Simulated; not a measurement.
Molecular dynamics of AgHO

The input (input.yaml):

```yaml
crystal:
  periodic: [false, false, false]
  atoms:
    - { symbol: O, position_ang: [-0.39172, -0.431287, -0.308244] }
    - { symbol: Ag, position_ang: [1.273634, -0.021616, 0.711914] }
    - { symbol: H, position_ang: [-0.892914, 0.388103, -0.41697] }
basis:
  gaussian: { orbitals: def2-SVP }
hamiltonian:
  xc: cam_b3lyp
  dispersion: d4
md:
  timestep: 0.25
  n_steps: 300
  ensemble: nve
  temperature: 300.0
  initial_velocities: maxwell_boltzmann
  seed: 152493
```

Command:

```bash
$ dft run input.yaml --threads 1 --pin off --max-ram 2048MiB --backend cpu --events-out ev --progress --plain --runs-dir out
```

It starts from a relaxed structure.

Output, in part (step lines, the closing report, with atoms numbered from 0):

```
md step     0: t =     0.00 fs  T =   300.0 K  F+E_penalty+E_count = -6057.96248214 eV  E_kin = 0.038778 eV  conserved = -6057.92370414 eV  (29 SCF iters)
md step     1: t =     0.25 fs  T =   295.1 K  F+E_penalty+E_count = -6057.96184386 eV  E_kin = 0.038141 eV  conserved = -6057.92370245 eV  (27 SCF iters)
md step     2: t =     0.50 fs  T =   280.8 K  F+E_penalty+E_count = -6057.95998501 eV  E_kin = 0.036295 eV  conserved = -6057.92369004 eV  (27 SCF iters)
md step     3: t =     0.75 fs  T =   258.8 K  F+E_penalty+E_count = -6057.95711628 eV  E_kin = 0.033448 eV  conserved = -6057.92366784 eV  (27 SCF iters)
md step     4: t =     1.00 fs  T =   231.8 K  F+E_penalty+E_count = -6057.95360114 eV  E_kin = 0.029963 eV  conserved = -6057.92363848 eV  (27 SCF iters)
md step     5: t =     1.25 fs  T =   203.5 K  F+E_penalty+E_count = -6057.94991284 eV  E_kin = 0.026307 eV  conserved = -6057.92360617 eV  (25 SCF iters)
md step     6: t =     1.50 fs  T =   177.9 K  F+E_penalty+E_count = -6057.94656772 eV  E_kin = 0.022992 eV  conserved = -6057.92357606 eV  (26 SCF iters)
md step     7: t =     1.75 fs  T =   158.5 K  F+E_penalty+E_count = -6057.94404428 eV  E_kin = 0.020491 eV  conserved = -6057.92355332 eV  (26 SCF iters)
[... lines left out ...]
md step   297: t =    74.25 fs  T =   138.7 K  F+E_penalty+E_count = -6057.94160219 eV  E_kin = 0.017933 eV  conserved = -6057.92366953 eV  (26 SCF iters)
md step   298: t =    74.50 fs  T =   115.0 K  F+E_penalty+E_count = -6057.93851584 eV  E_kin = 0.014869 eV  conserved = -6057.92364657 eV  (26 SCF iters)
md step   299: t =    74.75 fs  T =    88.4 K  F+E_penalty+E_count = -6057.93504688 eV  E_kin = 0.011425 eV  conserved = -6057.92362199 eV  (26 SCF iters)
md step   300: t =    75.00 fs  T =    61.7 K  F+E_penalty+E_count = -6057.93158006 eV  E_kin = 0.007982 eV  conserved = -6057.92359846 eV  (30 SCF iters)
Total energy: -6057.93167677 eV, -222.6248829077 hartree
Atom 0 at    -0.428067    -0.441727    -0.330824 Å, force     0.030295     1.066544     0.241339 eV/Å
Atom 1 at     1.279272    -0.020295     0.715354 Å, force    -0.571087    -0.137709    -0.349251 eV/Å
Atom 2 at    -0.919386     0.412414    -0.426703 Å, force     0.540792    -0.928835     0.107912 eV/Å
Dipole moment:     0.648722     0.394829     0.446876 e Å
```

The steps, from the saved trajectory:

```
time (fs)  T (K)  potential energy less start (eV)  conserved less start (meV/atom)
        0    300                             0.000                             0.00
      2.5    159                             0.018                             0.05
        5    219                             0.011                             0.02
      7.5    148                             0.020                             0.03
       10     92                             0.027                             0.04
     12.5    154                             0.019                             0.00
       15      4                             0.038                             0.05
     17.5    149                             0.020                             0.00
       20     44                             0.033                             0.05
     22.5    140                             0.021                             0.02
       25    161                             0.018                             0.03
     27.5    154                             0.019                             0.04
       30    284                             0.002                             0.00
     32.5    151                             0.019                             0.05
       35    284                             0.002                             0.00
     37.5    146                             0.020                             0.04
       40    155                             0.019                             0.03
     42.5    125                             0.023                             0.02
       45     34                             0.035                             0.05
     47.5    147                             0.020                             0.00
       50     17                             0.037                             0.05
     52.5    184                             0.015                             0.00
       55    138                             0.021                             0.03
     57.5    188                             0.015                             0.03
       60    253                             0.006                             0.02
     62.5    165                             0.018                             0.05
       65    283                             0.002                             0.00
     67.5    112                             0.024                             0.05
       70    197                             0.013                             0.01
     72.5     98                             0.026                             0.03
       75     62                             0.031                             0.04
```

The run went to its last step. The conserved energy stayed within 0.056 meV per atom of its start (net change 0.035 meV per atom), so the integration is sound. Over the second half the temperature averaged 0.50 of the 300 K drawn at the start: a run that starts near a minimum puts about half its kinetic energy into the potential. A run of 0.075 ps of so small a system gives no equilibrium averages.

The same pairs are bonded in the first frame and the last. Pairs count as bonded within 1.25 times the sum of covalent radii (0.12 Å more for H–H).

Last frame:

```xyz
3
Properties=species:S:1:pos:R:3
O -0.428 -0.442 -0.331
Ag 1.279 -0.020 0.715
H -0.919 0.412 -0.427
```

Time of the run: 3.8 min on 1 thread of Intel(R) Xeon(R) 6975P-C (Granite Rapids), with other jobs on the host, peak memory 0.12 GiB.
